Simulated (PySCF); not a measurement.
The dipole of `FC[C@H]1CC[SiH2]O1` from its density and from atomic charges.

Coordinates (PBE0-D3(BJ)/def2-SVP, Å) and charges (e) from the PBE0/pcSseg-1 density (PySCF):

```json
{"atom": "F1", "x": "2.724", "y": "-1.104", "z": "0.429", "Mulliken": "-0.3388", "IAO": "-0.3267", "Hirshfeld": "-0.1158", "ESP-fitted": "-0.2327"}
{"atom": "C2", "x": "2.141", "y": "0.118", "z": "0.202", "Mulliken": "+0.2295", "IAO": "+0.0460", "Hirshfeld": "+0.0196", "ESP-fitted": "-0.0695"}
{"atom": "C3", "x": "0.759", "y": "-0.075", "z": "-0.384", "Mulliken": "-0.0103", "IAO": "+0.0817", "Hirshfeld": "+0.0341", "ESP-fitted": "+0.2635"}
{"atom": "C4", "x": "-0.187", "y": "-0.875", "z": "0.516", "Mulliken": "-0.2258", "IAO": "-0.2671", "Hirshfeld": "-0.0756", "ESP-fitted": "+0.0294"}
{"atom": "C5", "x": "-1.625", "y": "-0.589", "z": "0.057", "Mulliken": "-0.5364", "IAO": "-0.5582", "Hirshfeld": "-0.1618", "ESP-fitted": "-0.5071"}
{"atom": "Si6", "x": "-1.474", "y": "1.225", "z": "-0.444", "Mulliken": "+0.8373", "IAO": "+0.9718", "Hirshfeld": "+0.4044", "ESP-fitted": "+0.7014"}
{"atom": "O7", "x": "0.206", "y": "1.211", "z": "-0.600", "Mulliken": "-0.6423", "IAO": "-0.6505", "Hirshfeld": "-0.2351", "ESP-fitted": "-0.5379"}
{"atom": "H8", "x": "2.770", "y": "0.699", "z": "-0.491", "Mulliken": "+0.1183", "IAO": "+0.1439", "Hirshfeld": "+0.0468", "ESP-fitted": "+0.1189"}
{"atom": "H9", "x": "2.063", "y": "0.668", "z": "1.156", "Mulliken": "+0.1000", "IAO": "+0.1343", "Hirshfeld": "+0.0411", "ESP-fitted": "+0.1044"}
{"atom": "H10", "x": "0.865", "y": "-0.600", "z": "-1.356", "Mulliken": "+0.1181", "IAO": "+0.1216", "Hirshfeld": "+0.0330", "ESP-fitted": "+0.0474"}
{"atom": "H11", "x": "-0.053", "y": "-0.528", "z": "1.556", "Mulliken": "+0.1249", "IAO": "+0.1303", "Hirshfeld": "+0.0390", "ESP-fitted": "+0.0490"}
{"atom": "H12", "x": "0.069", "y": "-1.945", "z": "0.498", "Mulliken": "+0.1446", "IAO": "+0.1514", "Hirshfeld": "+0.0447", "ESP-fitted": "+0.0371"}
{"atom": "H13", "x": "-1.884", "y": "-1.193", "z": "-0.829", "Mulliken": "+0.1501", "IAO": "+0.1469", "Hirshfeld": "+0.0412", "ESP-fitted": "+0.1316"}
{"atom": "H14", "x": "-2.371", "y": "-0.807", "z": "0.835", "Mulliken": "+0.1534", "IAO": "+0.1535", "Hirshfeld": "+0.0443", "ESP-fitted": "+0.1347"}
{"atom": "H15", "x": "-1.886", "y": "2.213", "z": "0.597", "Mulliken": "-0.1114", "IAO": "-0.1396", "Hirshfeld": "-0.0807", "ESP-fitted": "-0.1333"}
{"atom": "H16", "x": "-2.140", "y": "1.579", "z": "-1.732", "Mulliken": "-0.1114", "IAO": "-0.1393", "Hirshfeld": "-0.0792", "ESP-fitted": "-0.1369"}
```

Problem. Form Σ q r in debye for every column and set it beside the full dipole.

Solution. The full density gives (-1.61, -0.21, 0.16) D, 1.64 D in size; dipole vectors point from the negative to the positive end.

| scheme | μx | μy | μz | size (D) | share of the full size (%) | angle to the full dipole (°) |
| --- | --- | --- | --- | --- | --- | --- |
| Mulliken | -2.16 | 0.81 | 0.31 | 2.33 | 143 | 28 |
| IAO | -3.04 | 1.21 | -0.05 | 3.27 | 200 | 30 |
| Hirshfeld | -1.11 | 0.21 | 0.04 | 1.13 | 69 | 18 |
| ESP-fitted | -1.66 | -0.20 | 0.17 | 1.68 | 103 | 1 |

Problem. Which set comes closest?

Solution. Length of the difference vector: ESP-fitted 0.05 D, Hirshfeld 0.66 D, Mulliken 1.17 D, IAO 2.02 D. Closest: ESP-fitted. ESP charges are fitted to the potential around the molecule, whose slowest-falling term is the dipole's. 

Problem. What is left for the Hirshfeld atoms' own dipoles?

Solution. The Hirshfeld atoms' densities add up to the full density, so μ = Σ q r + Σ (atomic dipoles). The atomic dipoles sum to (-1.61, -0.21, 0.16) − (-1.11, 0.21, 0.04) = (-0.50, -0.42, 0.12) D, 0.66 D in size.

Problem. With the origin at the mean of the coordinates, (-0.001, 0.000, 0.001) Å, which are the largest single terms, by size, of the ESP-fitted dipole along the direction of the full one?

Solution. Si6 +4.23, C5 -4.10, F1 +2.80, H8 -1.64, H14 +1.63 D; all 16 atoms together +1.68 D. The single terms depend on the origin, their sum doesn't.

Problem. Give the size of the full dipole in other units.

Solution. 1.64 D = 0.644 au = 0.341 e·Å = 5.46 × 10⁻³⁰ C·m.

One conformer (not necessarily the lowest) at the PBE0-D3(BJ)/def2-SVP geometry, without solvent, vibrations or thermal averaging.

The run behind these numbers computed NMR shieldings as well. Time: 71 s wall, 62 s CPU; peak memory 0.81 GiB. Hardware: one thread, Intel Xeon at 2.50 GHz (x86_64), on a shared host.
